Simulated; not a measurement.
Computed with an electronic-structure code on PBE0-D4/def2-TZVP structures; ΔE is electronic, products minus reactants. CCSD(T)/CBS is the MP2 limit (def2-TZVPP, def2-QZVPP) plus CCSD(T) − MP2 in def2-TZVPP, frozen cores. This one scheme is used for every species. DFT in def2-TZVPP. Each species was taken in one conformer, which may not be the lowest. Close contacts that the SMILES don't draw, and that count in the energies: S···B 2.10 Å in `B[Si](C)(F)S`.

Reaction (formal exchange of groups at the Si–Si bond): `C[Si](F)([SiH3])S` + BH₃ → `B[Si](C)(F)S` + SiH₄

```json
{"level": "ωB97X-V", "ΔE (kcal/mol)": "1.8"}
{"level": "ωB97M-V", "ΔE (kcal/mol)": "-0.3"}
{"level": "PBE", "ΔE (kcal/mol)": "-5.0"}
{"level": "HF/def2-TZVPP", "ΔE (kcal/mol)": "12.9"}
{"level": "MP2/def2-TZVPP", "ΔE (kcal/mol)": "-0.1"}
{"level": "SCS-MP2/def2-TZVPP", "ΔE (kcal/mol)": "2.2"}
{"level": "CCSD/def2-TZVPP", "ΔE (kcal/mol)": "2.9"}
{"level": "HF/def2-QZVPP", "ΔE (kcal/mol)": "13.1"}
```

Question: What does CCSD(T)/CBS give? (Best estimate.)

Answer: the program gave: +1.8 kcal/mol. The listed levels differ from it by 0.0, -2.1, -6.8, 11.1, -1.9, 0.4, 1.1, 11.3 kcal/mol.

Largest T1 diagnostic among the species: 0.012.

In def2-TZVPP, CCSD(T) changes the Hartree–Fock value by −11.9 kcal/mol (the triples alone add −1.9 kcal/mol) and MP2 changes it by −13.1 kcal/mol. The D4 term adds +0.7 kcal/mol with B3LYP and +0.5 kcal/mol with PBE0; it sums over pairs of atoms, weighted by their polarisabilities, and B3LYP, whose exchange is more repulsive, gets the larger term.

B3LYP here is the variant with VWN-RPA as its local correlation; programs differ in this.

CCSD(T)/CBS has its own doubt, a few kJ/mol and more with outer-core shells, so smaller differences from it don't rank the levels.

Wall times of runs on species here (4 to 12 atoms): B97M-V/def2-TZVPP single point (2 runs), 1.1 to 2 s each on 2 threads; PBE0-D4/def2-TZVP vibrational analysis (2 runs), 3.5 to 9 s each on 2 threads; CCSD(T)/def2-QZVPP single point (2 runs), 4.6 to 12 s each on 2 threads; CCSD(T)/def2-TZVPP single point (4 runs), 0.85 s to 3.6 min each on 2 to 4 threads. They ran on Arm Neoverse V1 or Arm Neoverse V2 (where recorded). Some hosts were shared with other jobs. The program was a development build.
